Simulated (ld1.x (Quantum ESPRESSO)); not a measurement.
# vanadium ultrasoft: all-electron and pseudo phase curves

- Element: vanadium
- Generator: ld1.x (Quantum ESPRESSO) 7.5
- Type: ultrasoft
- Functional: LDA (PZ)
- Relativity: scalar-relativistic
- Frozen core: [Ne]
- Valence charge: 13
- Reference configuration: 3s2 3p6 3d3 4s1 4p0 (charge +1)
- Partial waves: 3s (bound): rcut 1.25, rcutus 1.30 bohr; 4s (bound): rcut 1.25, rcutus 1.30 bohr; 3p (bound): rcut 1.50, rcutus 1.60 bohr; 4p (bound, empty): rcut 1.50, rcutus 1.60 bohr; 3d (bound): rcut 2.35, rcutus 2.60 bohr; 3d channel at -0.6 Ry: rcut 2.35, rcutus 2.60 bohr
- Local potential: all-electron potential smoothed inside 1.95 bohr (lloc = -1)
- Core correction: Bessel-smoothed model core inside 0.75 bohr
- Augmentation charge: built from norm-conserving waves at rcut, not smoothed further

The phase is arctan(r·u′/u) with u = r·R(r), unwrapped; energies in Ry, scanned from -8 to 5 Ry. A pole is an energy at which the radial function vanishes at the test radius. The pseudo phase is shifted by a multiple of π to meet the all-electron one at the reference energy, and phase errors are pseudo minus all-electron; the curves can meet again beyond the range given. Levels narrower than the energy grid can be missing from the lists of poles.

Q: For each channel, where are the poles, and over which energies does the pseudopotential scatter like the atom?

A:

```json
{"channel": "s", "radius (bohr)": "2.85", "reference energy (Ry)": "-0.82", "poles, all-electron": "-5.70, 0.83", "poles, pseudo": "-5.78, -3.54, 1.64", "unbroken range about the reference energy with phases within 0.05 rad": "not even at the reference energy", "phase error 1 Ry above the reference energy (rad)": "+0.174"}
{"channel": "p", "radius (bohr)": "2.85", "reference energy (Ry)": "-0.52", "poles, all-electron": "-3.77, 1.67", "poles, pseudo": "-3.84, -1.52, 3.02", "unbroken range about the reference energy with phases within 0.05 rad": "not even at the reference energy", "phase error 1 Ry above the reference energy (rad)": "+0.493"}
{"channel": "d", "radius (bohr)": "2.85", "reference energy (Ry)": "-0.95", "poles, all-electron": "-0.80, 3.07", "poles, pseudo": "-0.86, -0.65", "unbroken range about the reference energy with phases within 0.05 rad": "not even at the reference energy", "phase error 1 Ry above the reference energy (rad)": "-2.885"}
```

A Bessel basis up to 400 Ry misses an occupied level by 1.11 Ry, so cutoffs and ghosts were not judged. The potential misses its own reference levels by up to 1.3 eV, so it is not fit for use.

Phases in the s channel:

```json
{"E (Ry)": "-8.00", "all-electron": "1.434", "pseudo": "4.576"}
{"E (Ry)": "-7.76", "all-electron": "1.432", "pseudo": "4.573"}
{"E (Ry)": "-7.52", "all-electron": "1.429", "pseudo": "4.570"}
{"E (Ry)": "-7.28", "all-electron": "1.426", "pseudo": "4.567"}
{"E (Ry)": "-7.04", "all-electron": "1.423", "pseudo": "4.564"}
{"E (Ry)": "-6.80", "all-electron": "1.419", "pseudo": "4.560"}
{"E (Ry)": "-6.56", "all-electron": "1.415", "pseudo": "4.556"}
{"E (Ry)": "-6.32", "all-electron": "1.411", "pseudo": "4.551"}
{"E (Ry)": "-6.08", "all-electron": "1.405", "pseudo": "4.545"}
{"E (Ry)": "-5.84", "all-electron": "1.391", "pseudo": "4.516"}
{"E (Ry)": "-5.60", "all-electron": "-1.720", "pseudo": "1.412"}
{"E (Ry)": "-5.36", "all-electron": "-1.739", "pseudo": "1.400"}
{"E (Ry)": "-5.12", "all-electron": "-1.747", "pseudo": "1.393"}
{"E (Ry)": "-4.88", "all-electron": "-1.754", "pseudo": "1.386"}
{"E (Ry)": "-4.64", "all-electron": "-1.762", "pseudo": "1.378"}
{"E (Ry)": "-4.40", "all-electron": "-1.770", "pseudo": "1.369"}
{"E (Ry)": "-4.16", "all-electron": "-1.778", "pseudo": "1.359"}
{"E (Ry)": "-3.92", "all-electron": "-1.788", "pseudo": "1.346"}
{"E (Ry)": "-3.68", "all-electron": "-1.799", "pseudo": "1.315"}
{"E (Ry)": "-3.44", "all-electron": "-1.812", "pseudo": "-1.772"}
{"E (Ry)": "-3.20", "all-electron": "-1.827", "pseudo": "-1.810"}
{"E (Ry)": "-2.96", "all-electron": "-1.845", "pseudo": "-1.831"}
{"E (Ry)": "-2.72", "all-electron": "-1.868", "pseudo": "-1.852"}
{"E (Ry)": "-2.48", "all-electron": "-1.896", "pseudo": "-1.878"}
{"E (Ry)": "-2.24", "all-electron": "-1.933", "pseudo": "-1.909"}
{"E (Ry)": "-2.00", "all-electron": "-1.985", "pseudo": "-1.950"}
{"E (Ry)": "-1.76", "all-electron": "-2.061", "pseudo": "-2.006"}
{"E (Ry)": "-1.52", "all-electron": "-2.183", "pseudo": "-2.087"}
{"E (Ry)": "-1.28", "all-electron": "-2.404", "pseudo": "-2.214"}
{"E (Ry)": "-1.04", "all-electron": "-2.849", "pseudo": "-2.433"}
{"E (Ry)": "-0.80", "all-electron": "-3.551", "pseudo": "-2.834"}
{"E (Ry)": "-0.56", "all-electron": "-4.079", "pseudo": "-3.440"}
{"E (Ry)": "-0.32", "all-electron": "-4.345", "pseudo": "-3.950"}
{"E (Ry)": "-0.08", "all-electron": "-4.488", "pseudo": "-4.238"}
{"E (Ry)": "0.16", "all-electron": "-4.577", "pseudo": "-4.399"}
{"E (Ry)": "0.40", "all-electron": "-4.637", "pseudo": "-4.498"}
{"E (Ry)": "0.64", "all-electron": "-4.682", "pseudo": "-4.565"}
{"E (Ry)": "0.88", "all-electron": "-4.719", "pseudo": "-4.614"}
{"E (Ry)": "1.12", "all-electron": "-4.750", "pseudo": "-4.652"}
{"E (Ry)": "1.36", "all-electron": "-4.779", "pseudo": "-4.683"}
{"E (Ry)": "1.60", "all-electron": "-4.806", "pseudo": "-4.709"}
{"E (Ry)": "1.84", "all-electron": "-4.835", "pseudo": "-4.732"}
{"E (Ry)": "2.08", "all-electron": "-4.864", "pseudo": "-4.753"}
{"E (Ry)": "2.32", "all-electron": "-4.899", "pseudo": "-4.772"}
{"E (Ry)": "2.56", "all-electron": "-4.939", "pseudo": "-4.792"}
{"E (Ry)": "2.80", "all-electron": "-4.991", "pseudo": "-4.812"}
{"E (Ry)": "3.04", "all-electron": "-5.063", "pseudo": "-4.832"}
{"E (Ry)": "3.28", "all-electron": "-5.171", "pseudo": "-4.855"}
{"E (Ry)": "3.52", "all-electron": "-5.351", "pseudo": "-4.880"}
{"E (Ry)": "3.76", "all-electron": "-5.691", "pseudo": "-4.910"}
{"E (Ry)": "4.00", "all-electron": "-6.292", "pseudo": "-4.946"}
{"E (Ry)": "4.24", "all-electron": "-6.902", "pseudo": "-4.993"}
{"E (Ry)": "4.48", "all-electron": "-7.251", "pseudo": "-5.055"}
{"E (Ry)": "4.72", "all-electron": "-7.435", "pseudo": "-5.146"}
{"E (Ry)": "4.96", "all-electron": "-7.543", "pseudo": "-5.289"}
```

Timing: the calculation behind this took 12 s of wall time on one thread (processor not recorded).
